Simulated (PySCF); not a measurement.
Someone meant to run PBE0/6-31G, IEF-PCM(water) run with PySCF on BBrClF, singlet, geometry from GFN2-xTB.

PySCF was given this input:
```python
from pyscf import gto, scf, dft, solvent

mol = gto.M(
    atom='''
B    -0.635306    0.090602   -0.262852
F    -1.721396   -0.651233   -0.320833
Cl   -0.659436    1.656328   -0.954701
Br    0.853700   -0.649985    0.583762
''',
    basis='6-31g',
    charge=0,
    spin=0,
    verbose=4,
)

mf = dft.RKS(mol)
mf.xc = 'pbe0'
mf.PCM()
mf.kernel()
```

It wrote (shortened):

```
PySCF version 2.14.0

[INPUT] verbose = 4
[INPUT] num. atoms = 4
[INPUT] num. electrons = 66
[INPUT] charge = 0
[INPUT] spin (= nelec alpha-beta = 2S) = 0
[INPUT] symmetry False subgroup None
[INPUT] Mole.unit = angstrom
[INPUT] Symbol           X                Y                Z      unit          X                Y                Z       unit  Magmom
[INPUT]  1 B     -0.635306000000   0.090602000000  -0.262852000000 AA   -1.200554345293   0.171212966338  -0.496718291294 Bohr   0.0
[INPUT]  2 F     -1.721396000000  -0.651233000000  -0.320833000000 AA   -3.252966991922  -1.230652013279  -0.606286501723 Bohr   0.0
[INPUT]  3 Cl    -0.659436000000   1.656328000000  -0.954701000000 AA   -1.246153436679   3.130006292449  -1.804123420848 Bohr   0.0
[INPUT]  4 Br     0.853700000000  -0.649985000000   0.583762000000 AA    1.613259192541  -1.228293635075   1.103150301928 Bohr   0.0

nuclear repulsion = 285.674856291108
number of shells = 28
number of NR pGTOs = 180
number of NR cGTOs = 58
basis = 6-31g
ecp = {}

******** <class 'pyscf.dft.rks.RKS'> ********
method = RKS
initial guess = minao
damping factor = 0
level_shift factor = 0
DIIS = <class 'pyscf.scf.diis.CDIIS'>
diis_start_cycle = 1
diis_space = 8
diis_damp = 0
SCF conv_tol = 1e-09
SCF conv_tol_grad = None
SCF max_cycles = 50
direct_scf = True
direct_scf_tol = 1e-13
XC library pyscf.dft.libxc version 7.1.2
    S. Lehtola, C. Steigemann, M. J. T. Oliveira, and M. A. L. Marques,  SoftwareX 7, 1–5 (2018)
XC functionals = pbe0
    C. Adamo and V. Barone,  J. Chem. Phys. 110, 6158 (1999)
    M. Ernzerhof and G. E. Scuseria,  J. Chem. Phys. 110, 5029 (1999)
radial grids:
    Treutler-Ahlrichs [JCP 102, 346 (1995); DOI:10.1063/1.469408] (M4) radial grids

becke partition: Becke, JCP 88, 2547 (1988); DOI:10.1063/1.454033
pruning grids: <function nwchem_prune>
grids dens level: 3
symmetrized grids: False
atomic radii adjust function: <function treutler_atomic_radii_adjust>
small_rho_cutoff = 0
Set gradient conv threshold to 3.16228e-05
Initial guess from minao.
tot grids = 67616
init E= -3157.63861377979
  HOMO = -0.344188154362695  LUMO = -0.0433114199453892  gap/eV = 8.18727
cycle= 1 E= -3158.07884766548  delta_E= -0.44  |g|= 0.559  |ddm|= 2.24
  HOMO = -0.320677467918934  LUMO = -0.0862348837370428  gap/eV = 6.37951
cycle= 2 E= -3158.00782170426  delta_E= 0.071  |g|= 0.865  |ddm|=  1.3
  HOMO = -0.327860423902202  LUMO = -0.0515322390943065  gap/eV = 7.51927
cycle= 3 E= -3158.14771204565  delta_E= -0.14  |g|= 0.0741  |ddm|= 0.712
  HOMO = -0.332459643922352  LUMO = -0.0445660237660874  gap/eV = 7.83398
cycle= 4 E= -3158.14886157779  delta_E= -0.00115  |g|= 0.0167  |ddm|= 0.111
  HOMO = -0.332092601392526  LUMO = -0.0464720531133338  gap/eV = 7.77213
cycle= 5 E= -3158.14892248117  delta_E= -6.09e-05  |g|= 0.00292  |ddm|= 0.0216
  HOMO = -0.331991057602283  LUMO = -0.0458252031639552  gap/eV = 7.78697
cycle= 6 E= -3158.14892462585  delta_E= -2.14e-06  |g|= 0.000426  |ddm|= 0.00439
  HOMO = -0.331962248398324  LUMO = -0.0458875014946916  gap/eV = 7.78449
cycle= 7 E= -3158.14892467648  delta_E= -5.06e-08  |g|= 9.38e-05  |ddm|= 0.00105
  HOMO = -0.331978459495744  LUMO = -0.0458873436535359  gap/eV = 7.78494
cycle= 8 E= -3158.14892467867  delta_E= -2.19e-09  |g|= 3.8e-05  |ddm|= 0.000204
  HOMO = -0.331977611943932  LUMO = -0.0458887327261257  gap/eV = 7.78487
cycle= 9 E= -3158.14892467906  delta_E= -3.89e-10  |g|= 2.53e-06  |ddm|= 5.48e-05
  HOMO = -0.331976549929538  LUMO = -0.0458875744339702  gap/eV = 7.78488
Extra cycle  E= -3158.14892467907  delta_E= -7.73e-12  |g|= 2.01e-06  |ddm|= 7.89e-06
converged SCF energy = -3158.14892467907
```

**Question.** Why isn't this the intended calculation, and what should change?

**Answer.** mf.PCM() returns a new object, which wasn't kept. The run ends without an error, but with the wrong result: -3158.14892 Eh against -3158.15097 Eh for the correct input (1.28 kcal/mol). Mend: mf = mf.PCM().
```diff
 mf.xc = 'pbe0'
-mf.PCM()
+mf = mf.PCM()
+mf.with_solvent.method = 'IEF-PCM'
+mf.with_solvent.eps = 78.3553
 mf.kernel()
```
